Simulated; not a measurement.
Th2+, 88 electrons, occupied as [Rn] 5f1 7d1 (not the ground configuration).

Calculated with a radial shooting solver on a logarithmic mesh with Libxc functionals: scalar-relativistic Kohn-Sham, LDA (Slater exchange, VWN5 correlation), spin-polarised, spherical densities, finite nucleus; open shells are filled with parallel spins first (spin-orbit coupling, left out, can overturn this in heavy ions); Fermi nuclear charge, rms radius 5.7848 fm.

Energy parts (eV):
total: -718902.96
kinetic: 836770.38
electron-nucleus: -1811192.96
Hartree: 267487.61
exchange-correlation: -11967.99

Orbitals (lengths in bohr, moments of r in powers of bohr; r(max) is where P^2 peaks):
\begin{tabular}{lrrr}
orbital & occ. & eigenvalue (eV) & r(max) \\ \hline
1s down & 1 & -109841.5 & 0.008461 \\
1s up & 1 & -109841.5 & 0.008461 \\
2s up & 1 & -20383.19 & 0.05000 \\
2s down & 1 & -20383.18 & 0.05000 \\
2p up & 3 & -17080.08 & 0.04244 \\
2p down & 3 & -17080.07 & 0.04244 \\
3s up & 1 & -5118.241 & 0.1413 \\
3s down & 1 & -5118.171 & 0.1413 \\
3p up & 3 & -4195.479 & 0.1435 \\
3p down & 3 & -4195.408 & 0.1435 \\
3d up & 5 & -3363.235 & 0.1171 \\
3d down & 5 & -3363.177 & 0.1171 \\
4s up & 1 & -1295.500 & 0.3151 \\
4s down & 1 & -1295.445 & 0.3151 \\
4p up & 3 & -993.5476 & 0.3357 \\
4p down & 3 & -993.4967 & 0.3357 \\
4d up & 5 & -679.2911 & 0.3391 \\
4d down & 5 & -679.2358 & 0.3391 \\
4f up & 7 & -342.5611 & 0.2959 \\
4f down & 7 & -342.4837 & 0.2959 \\
5s up & 1 & -295.9181 & 0.6596 \\
5s down & 1 & -295.6559 & 0.6594 \\
5p up & 3 & -203.6449 & 0.7326 \\
5p down & 3 & -203.3002 & 0.7324 \\
5d up & 5 & -104.3485 & 0.8358 \\
5d down & 5 & -103.9000 & 0.8353 \\
6s up & 1 & -60.7850 & 1.417 \\
6s down & 1 & -60.2192 & 1.417 \\
6p up & 3 & -38.4818 & 1.686 \\
6p down & 3 & -37.9820 & 1.688 \\
5f up & 1 & -18.3397 & 1.168 \\
5f down & 0 & -17.8143 & 1.167 \\
6d up & 0 & -17.2595 & 2.330 \\
7s up & 0 & -17.0569 & 3.213 \\
6d down & 0 & -16.8837 & 2.338 \\
7s down & 0 & -16.6876 & 3.209 \\
7d up & 1 & -7.4863 & 6.053 \\
7d down & 0 & -6.9584 & 6.109 \\
\end{tabular}

The highest occupied level is 7d up at -7.486 eV. The configuration is held as typed, so some empty levels lie below it. Summed over all electrons, <r^2> = 96.33 bohr^2, which gives a Langevin (diamagnetic) susceptibility term of -76.3 x 10^-6 cm^3/mol.

The calculation behind this needed 0.29 s of wall time on one thread (processor not recorded).
